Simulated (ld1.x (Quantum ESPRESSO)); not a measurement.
PBE RRKJ dataset for plutonium (Pu), non-relativistic all-electron reference.

ld1.x (Quantum ESPRESSO) 7.5 input, shortened:

```
&input
   title='Pu', zed=94., rel=0, dft='PBE', iswitch=3,
   config='[Rn] 5f6 6d0 7s1 7p1'
 /
 &inputp
   pseudotype=2, tm=.false., rho0=0.005, lloc=3,
   nlcc=.false.
 /
4
6S  1  0   2.00   0.00  2.95  2.95  0.0
6P  2  1   6.00   0.00  2.90  2.90  0.0
6D  3  2   0.00   0.00  2.90  2.90  0.0
5F  4  3   6.00   0.00  0.90  0.90  0.0
 &test
   configts(1)='5f6 6s2 6p6 6d0 7s1 7p1'
 /
```

Occupied shells without a wave of their own: 7p, 7s. They enter only through the test configuration that unscreens the potential.

All-electron outer shells of the reference configuration (PBE, non-relativistic, ld1.x):

```csv
shell,level (eV),outermost node (bohr),outermost maximum (bohr)
5p,-203.00,0.42,0.72
5d,-111.81,0.42,0.76
6s,-36.05,0.86,1.50
6p,-22.01,0.90,1.66
5f,-9.27,0.41,0.93
7s,-3.73,1.98,4.13
6d,-3.47,1.03,2.27
7p,-1.79,2.29,5.24
```

**Question.** Does this generation succeed?

**Answer.** No. ld1.x (Quantum ESPRESSO) 7.5 stopped with "run_pseudo: Errors in PS-KS equation": the pseudo-atom solver did not find the valence states with the expected number of nodes, which is the usual sign of a ghost state. Before that it printed "Warning: n=2, l=0 expected 1 nodes, found 3".

The calculation behind this lasted 0.67 s of wall time on one thread (processor not recorded).
